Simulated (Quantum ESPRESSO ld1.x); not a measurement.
Species: Cf89+. Configuration: [He] 2s2 2p5 (the NIST ground configuration). Calculated with ld1.x of Quantum ESPRESSO 7.5: scalar-relativistic Kohn-Sham, revPBE, spin-unpolarised, spherical densities, point nucleus.

Unscreened Slater integrals over Kohn-Sham orbitals (eV). Empty in this configuration: 3s.

| integral | value |
|---|---|
| F0(2p,2p) | 514.03 |
| F2(2p,2p) | 241.23 |
| F0(2p,2s) | 494.11 |
| G1(2p,2s) | 289.38 |
| F0(2p,1s) | 705.83 |
| G1(2p,1s) | 131.59 |
| F0(2p,3s) | 257.14 |
| G1(2p,3s) | 28.284 |
| F0(2s,2s) | 483.61 |
| F0(2s,1s) | 696.06 |
| G0(2s,1s) | 77.713 |
| F0(2s,3s) | 255.03 |
| G0(2s,3s) | 23.138 |
| F0(1s,1s) | 2129.4 |
| F0(1s,3s) | 305.34 |
| G0(1s,3s) | 18.298 |
| F0(3s,3s) | 197.80 |

Derived for the open shells (J is the average intra-shell exchange parameter used in DFT+U). 2p: J = F2/5 = 48.25 eV.

Cost: the calculation behind this took 0.72 s (wall time) on one thread of Intel Xeon at 2.6 GHz. The host was shared with other jobs, which can slow a run.
